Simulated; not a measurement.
Question: All-electron atom: a nucleus of charge 95.25 with 95 electrons in [Rn] 5f7 7s2. All-electron calculation, Dirac Kohn-Sham, BLYP, spin-unpolarised, spherical densities, finite nucleus; open shells fill j = l - 1/2 first; Fermi nuclear charge, rms radius 5.9048 fm. Program: a radial shooting solver on a logarithmic mesh with Libxc functionals. Some entries of the table are withheld. Estimate them.

orbital  occ.  eigenvalue (eV)  <1/r> (bohr^-1)
1s1/2       2        -125901.3            130.4
2s1/2       2        -23830.39            33.25
2p1/2       2        -23037.29            33.26
2p3/2       4        -18482.01            23.73
3s1/2       2              (1)            12.05
3p1/2       2        -5714.601            11.98
3p3/2       4        -4655.505            9.449
3d3/2       4        -4067.746            9.354
3d5/2       6        -3857.084            8.863
4s1/2       2        -1581.163            5.173
4p1/2       2              (2)            5.068
4p3/2       4              (3)            4.200
4d3/2       4        -860.9054            4.024
4d5/2       6        -809.8255            3.851
4f5/2       6        -454.1387            3.597
4f7/2       8        -440.4328            3.533
5s1/2       2        -356.6175            2.321
5p1/2       2        -288.9495            2.211
5p3/2       4        -219.5972            1.884
5d3/2       4        -120.0723            1.662
5d5/2       6        -109.7490            1.595
6s1/2       2         -52.9081           0.9695
6p1/2       2         -33.2316           0.8559
6p3/2       4         -22.3903           0.7125
7s1/2       2          -5.2640           0.3208
5f5/2       6          -5.2273            1.040
5f7/2       1          -4.0297            1.003

Answer: 
(1) 3s1/2 eigenvalue (eV): -6082.916
(2) 4p1/2 eigenvalue (eV): -1412.038
(3) 4p3/2 eigenvalue (eV): -1131.071

Run time: the calculation behind this took 0.22 s on one thread (processor not recorded).
